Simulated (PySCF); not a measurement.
## Löwdin shares of the frontier orbitals

C₂H₁₂Ge₂Si.
Cartesian coordinates in Å at the PBE0-D3(BJ)/def2-SVP level; atoms count from 1:
```
atom  x, y, z in Å
C1    -1.8666    0.7273   -0.8804
C2    -1.5171    0.7153    0.6014
Ge3   -0.6988   -0.9693    1.2019
Ge4    1.2798   -1.4137   -0.1321
Si5    2.5182    0.6024   -0.4061
H6    -2.5735   -0.0769   -1.1393
H7    -0.9731    0.5900   -1.5108
H8    -2.3305    1.6809   -1.1793
H9    -0.8109    1.5264    0.8454
H10   -2.4130    0.8880    1.2202
H11   -1.7082   -2.1296    1.0538
H12   -0.2933   -0.8638    2.6879
H13    2.1690   -2.4835    0.5348
H14    0.8792   -1.9418   -1.5266
H15    1.6513    1.6381   -1.0512
H16    2.9499    1.1206    0.9292
H17    3.7308    0.4011   -1.2575
```

The calculation used TDDFT wB97X-D/def2-SVPD, vertical, gas phase, core orbitals frozen in the response in PySCF 2.14.0, density-fitted response routines. Relativistic effects, spin–orbit coupling among them, are left out although an element past zinc is present.

Kohn–Sham orbitals with the atoms that hold most of them (Löwdin shares over 4%, at most four atoms; ? is withheld):

| orbital | ε (eV) | atoms |
| --- | --- | --- |
| LUMO+2 | 1.87 | Si5 26%, Ge4 20%, Ge3 13%, H15 8% |
| LUMO+1 | 1.69 | Ge4 28%, Si5 16%, Ge3 10%, H13 9% |
| LUMO | 1.48 | ? |
| HOMO | -9.31 | ? |
| HOMO-1 | -9.94 | Ge4 20%, C2 19%, Si5 14%, Ge3 13% |
| HOMO-2 | -10.51 | Ge3 20%, Ge4 16%, H12 13%, C2 12% |
| HOMO-3 | -11.06 | Ge4 19%, Ge3 19%, H11 14%, H13 14% |

Problem. Which atoms hold the HOMO, and with what shares?

Solution. Ge4 (bonded to Ge, Si and 2 H) 32%; Ge3 (bonded to C, Ge and 2 H) 25%; Si5 (bonded to Ge and 3 H) 15%; C2 (bonded to C, Ge and 2 H) 6%. By element: germanium 57%, silicon 15%, carbon 6% or more.

Problem. Which atoms hold the LUMO, and with what shares?

Solution. Ge3 (bonded to C, Ge and 2 H) 25%; Si5 (bonded to Ge and 3 H) 18%; Ge4 (bonded to Ge, Si and 2 H) 14%; H11 (bonded to Ge) 9%. By element: germanium 39%, silicon 18%, hydrogen 9% or more.

Problem. The HOMO–LUMO gap is 10.79 eV. Where does the response calculation put the lowest singlet, and from which orbitals?

Solution. S1 is at 6.82 eV (f = 0.174), 3.96 eV below the gap, made of HOMO→LUMO (57%), HOMO→LUMO+1 (25%). 

Next come S2 at 6.93 eV (f 0.031), HOMO→LUMO+3 (80%), HOMO→LUMO (8%); S3 at 7.03 eV (f 0.276), HOMO→LUMO+1 (67%), HOMO→LUMO (19%); S4 at 7.26 eV (f 0.063), HOMO→LUMO+2 (78%); S5 at 7.36 eV (f 0.0095), HOMO-1→LUMO (66%).

One conformer stands for the species.

Timing: the TDDFT wB97X-D/def2-SVPD run behind this (17 atoms in its input) took 2.9 min of wall time on one thread (processor not recorded).
